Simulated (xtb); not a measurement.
xtb input (GFN2-xTB):

```bash
xtb mol.xyz --gfn 2 --sp --chrg -1 --uhf 0
```
mol.xyz:
```
3

S     -0.05714061    -0.00577212    -0.46752045
O     -0.03762095    -0.03658929     1.03750798
H      1.21521742     0.38506813    -0.81973662
```

End of the output:

```
         :::::::::::::::::::::::::::::::::::::::::::::::::::::
         ::                     SUMMARY                     ::
         :::::::::::::::::::::::::::::::::::::::::::::::::::::
         :: total energy              -7.986691919343 Eh    ::
         :: gradient norm              0.058257283985 Eh/a0 ::
         :: HOMO-LUMO gap              4.007635171608 eV    ::
         ::.................................................::
         :: SCC energy                -8.005944313389 Eh    ::
         :: -> isotropic ES            0.182194843427 Eh    ::
         :: -> anisotropic ES         -0.009672124651 Eh    ::
         :: -> anisotropic XC         -0.001096290313 Eh    ::
         :: -> dispersion             -0.000949414950 Eh    ::
         :: repulsion energy           0.019252394046 Eh    ::
         :: add. restraining           0.000000000000 Eh    ::
         :: total charge              -1.000000000000 e     ::
         :::::::::::::::::::::::::::::::::::::::::::::::::::::

           -------------------------------------------------
          |                Property Printout                |
           -------------------------------------------------

    * Orbital Energies and Occupations

         #    Occupation            Energy/Eh            Energy/eV
      -------------------------------------------------------------
         1        2.0000           -0.4663982             -12.6913
         2        2.0000           -0.3770698             -10.2606
         3        2.0000           -0.2744986              -7.4695
         4        2.0000           -0.2271513              -6.1811
         5        2.0000           -0.2120592              -5.7704
         6        2.0000           -0.1474222              -4.0116
         7        2.0000           -0.0826165              -2.2481 (HOMO)
         8                          0.0646614               1.7595 (LUMO)
         9                          0.1110844               3.0228
        10                          0.2146261               5.8403
        11                          0.2999207               8.1613
        12                          0.3256913               8.8625
        13                          0.5278609              14.3638
        14                          1.0225701              27.8256
      -------------------------------------------------------------
Note: The following floating-point exceptions are signalling: IEEE_DENORMAL
normal termination of xtb
                  HL-Gap            0.1472779 Eh            4.0076 eV
             Fermi-level           -0.0089775 Eh           -0.2443 eV

     #   Z          covCN         q      C6AA      α(0)
     1  16 S        1.778    -0.451   161.143    21.367
     2   8 O        0.859    -0.573    25.473     6.767
     3   1 H        0.919     0.024     2.671     2.556

 Mol. C6AA /au·bohr⁶  :        371.432840
 Mol. C8AA /au·bohr⁸  :      13617.623287
 Mol. α(0) /au        :         30.689349

Wiberg/Mayer (AO) data.
largest (>0.10) Wiberg bond orders for each atom

 ---------------------------------------------------------------------------
     #   Z sym  total        # sym  WBO       # sym  WBO       # sym  WBO
 ---------------------------------------------------------------------------
     1  16 S    2.656 --     2 O    1.714     3 H    0.942
     2   8 O    1.772 --     1 S    1.714
     3   1 H    0.999 --     1 S    0.942
 ---------------------------------------------------------------------------

Topologies differ in total number of bonds
Writing topology from bond orders to xtbtopo.mol

molecular dipole:
                 x           y           z       tot (Debye)
 q only:        0.145       0.062      -0.763
   full:        0.380       0.126      -0.474       1.576
molecular quadrupole (traceless):
                xx          xy          yy          xz          yz          zz
 q only:        1.364       0.056       1.199      -0.074       0.069      -2.563
  q+dip:        2.339       0.122       2.000      -0.390       0.036      -4.340
   full:        2.719       0.478       1.317      -0.541      -0.036      -4.036

           -------------------------------------------------
          | TOTAL ENERGY               -7.986691919343 Eh   |
          | GRADIENT NORM               0.058257283985 Eh/α |
          | HOMO-LUMO GAP               4.007635171608 eV   |
           -------------------------------------------------

------------------------------------------------------------------------
------------------------------------------------------------------------
 total:
 SCF:
```

This state (charge -1, singlet) is run at the relaxed geometry of the species with charge 0 and multiplicity 2.
